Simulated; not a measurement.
`N[CH2][ZnH]` + H₂ → `[ZnH2]` + CH₃NH₂ at 500 K and 1 bar (hydrogenolysis of a Zn–C bond).

Calculated with an electronic-structure code (gas phase, PBE0-D4/def2-TZVP geometries, no zero-point term in ΔE). CBS: MP2 limit from def2 TZ/QZ plus the TZ coupled-cluster correction, frozen cores. This one scheme is used for every species. Scalar relativity is left out up to krypton. One conformer a species, not always the lowest.

```csv
species,CCSD(T)/CBS energy (Eh),H − E (kJ/mol),S (J/(mol·K))
`N[CH2][ZnH]`,-1874.10358,190.3,341.3
H₂,-1.17544,41.0,145.5
`[ZnH2]`,-1779.54550,48.1,221.7
CH₃NH₂,-95.75281,191.8,270.3
```

H − E and S are ideal-gas, rigid-rotor, harmonic terms from PBE0-D4/def2-TZVP, for one conformer and one mirror image of each species. For small species the MP2-based limit differs from directly extrapolated CCSD(T) by up to some mEh (0.8 for H₂); such offsets cancel only in part. 1 Eh = 2625.50 kJ/mol, R = 8.31446 J/(mol·K).

Question: By hand: ΔE, ΔH, ΔS and ΔG.

Answer: ΔE = (-1779.54550) + (-95.75281) − (-1874.10358) − (-1.17544) = -0.01929 Eh = -50.6 kJ/mol. Δ(H − E) = 48.1 + 191.8 − 190.3 − 41.0 = 8.6, so ΔH = -42.0 kJ/mol. ΔS = 221.7 + 270.3 − 341.3 − 145.5 = 5.2 J/(mol·K). ΔG = -42.0 − 500 × (5.2)/1000 = -44.6 kJ/mol.

Question: By hand: the equilibrium constant, and the temperature at which ΔG would vanish if ΔH and ΔS stayed fixed.

Answer: log₁₀ K = −ΔG/(RT ln 10) = 4.7. ΔH and −TΔS have one sign here, so there is no such temperature.

The number of gas molecules stays the same, so ΔS is small and ΔH decides. A doubt of 5 kJ/mol in ΔE shifts log₁₀ K by 0.5 here. Other conformers and mirror images would add mixing entropy, several J/(mol·K) or more a flexible species. These are equilibria of isolated gas molecules and say nothing of rates. Largest T1 diagnostic: 0.016 (customary marks: 0.02 for closed shells, 0.045 for open ones).

ΔS is within the doubt of such terms, so its sign, and with it that verdict, could turn.

Wall times of runs on species here (2 to 8 atoms): PBE0-D4/def2-TZVP relaxation (4 runs), 0.15 to 21 s each; PBE0-D4/def2-TZVP vibrational analysis (4 runs), 0.15 s to 1.8 min each. They ran on 2 threads of Arm Neoverse V2 (where recorded). Some hosts were shared with other jobs. The program was a development build.
